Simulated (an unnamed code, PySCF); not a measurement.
Singlet and triplet states: Al-XY, Y = H. Gas-phase values, no solvent. Strings in code marks are SMILES.

Quantity: adiabatic spin-state energy, in kJ/mol. Coupled cluster starts from unrestricted HF for open shells and from restricted HF for singlets. Levels without diffuse functions put anions too high.

Level 1: frozen-core CCSD(T)/aug-cc-pVTZ // B3LYP-D3(BJ)/def2-TZVPD (unnamed code)
Level 2: PBE-D3(BJ)/def2-TZVPD // B3LYP-D3(BJ)/def2-TZVPD (PySCF)
Level 3: B3LYP/6-311+G** // B3LYP-D3(BJ)/def2-TZVPD (PySCF)
Level 4: M06-2X/6-31G* // B3LYP-D3(BJ)/def2-TZVPD (PySCF)

```
species                                              level 2  level 3  level 4
---------------------------------------------------  -------  -------  -------
`[AlH-][SH]`: multiplicity 3 minus multiplicity 1       96.6    110.2    106.0
`[F][AlH-]`: multiplicity 3 minus multiplicity 1       106.4    111.2    114.9
`[AlH2-]`: multiplicity 3 minus multiplicity 1          54.7     61.8     59.5
`[NH2][AlH-]`: multiplicity 3 minus multiplicity 1     107.4    112.5    113.4
`[OH][AlH-]`: multiplicity 3 minus multiplicity 1      104.5    109.6    113.9
`[AlH-][Cl]`: multiplicity 3 minus multiplicity 1      101.5    113.6    111.0
`[AlH-][SiH3]`: multiplicity 3 minus multiplicity 1     52.0     65.1     58.9
`N#[C][AlH-]`: multiplicity 3 minus multiplicity 1      67.2     82.3     76.6
`[AlH-][AlH2]`: multiplicity 3 minus multiplicity 1     4.56    15.87     5.92
`O=[CH][AlH-]`: multiplicity 3 minus multiplicity 1     50.1     49.6     53.4
```

Q: What does level 1 give for each?

A: 
- `[AlH-][SH]`: multiplicity 3 minus multiplicity 1: 105.3
- `[F][AlH-]`: multiplicity 3 minus multiplicity 1: 104.3
- `[AlH2-]`: multiplicity 3 minus multiplicity 1: 56.5
- `[NH2][AlH-]`: multiplicity 3 minus multiplicity 1: 108.5
- `[OH][AlH-]`: multiplicity 3 minus multiplicity 1: 105.1
- `[AlH-][Cl]`: multiplicity 3 minus multiplicity 1: 108.0
- `[AlH-][SiH3]`: multiplicity 3 minus multiplicity 1: 58.5
- `N#[C][AlH-]`: multiplicity 3 minus multiplicity 1: 81.1
- `[AlH-][AlH2]`: multiplicity 3 minus multiplicity 1: 12.13
- `O=[CH][AlH-]`: multiplicity 3 minus multiplicity 1: 54.6
